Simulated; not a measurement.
Reactions of `CC1(F)C=C1[SiH3]`.

Program: an electronic-structure code. Geometries: PBE0-D4/def2-TZVP. ΔE: electronic, gas phase. CBS: MP2 limit from def2 TZ/QZ plus the TZ coupled-cluster correction, frozen cores. For Br, Ge outer-core shells are correlated without core-valence functions, which leaves a few kJ/mol of doubt a bond. Scalar relativity is left out up to krypton. Each species was taken in one conformer, which may not be the lowest.

Q: Order these by ΔE at CCSD(T)/CBS, lowest first. (Best estimate.)
A. `CC1(F)C=C1[SiH3]` + `[SH][Ge][SH]` → `C[S][Ge][SH]` + `FC1C=C1[SiH3]`
B. `CC1(F)C=C1[SiH3]` + `C[NH][GeH3]` → `C[N]([SiH3])[GeH3]` + `CC1(F)C=C1`
C. `CC1(F)C=C1[SiH3]` + `OB(O)Br` → `COB(O)Br` + `FC1C=C1[SiH3]`
D. `CC1(F)C=C1[SiH3]` + `CO[SiH](O)Cl` → `CO[SiH](Cl)O[SiH3]` + `CC1(F)C=C1`
E. `CC1(F)C=C1[SiH3]` + `BNC` → `BN(C)[SiH3]` + `CC1(F)C=C1`
F. `CC1(F)C=C1[SiH3]` + `OCS[SiH3]` → `[SiH3]OCS[SiH3]` + `CC1(F)C=C1`

A: D (-80.8 kJ/mol), F (-59.1 kJ/mol), B (-32.7 kJ/mol), E (-12.4 kJ/mol), A (+28.0 kJ/mol), C (+70.3 kJ/mol).

Largest T1 diagnostic: 0.014, for `[SH][Ge][SH]`.

Wall times of runs on species here: PBE0-D4/def2-TZVP vibrational analysis (9 runs), 28 s to 9.5 min each. They ran on 2 to 4 threads of various AMD EPYC and Arm Neoverse processors (where recorded). Some shared hosts; development build.
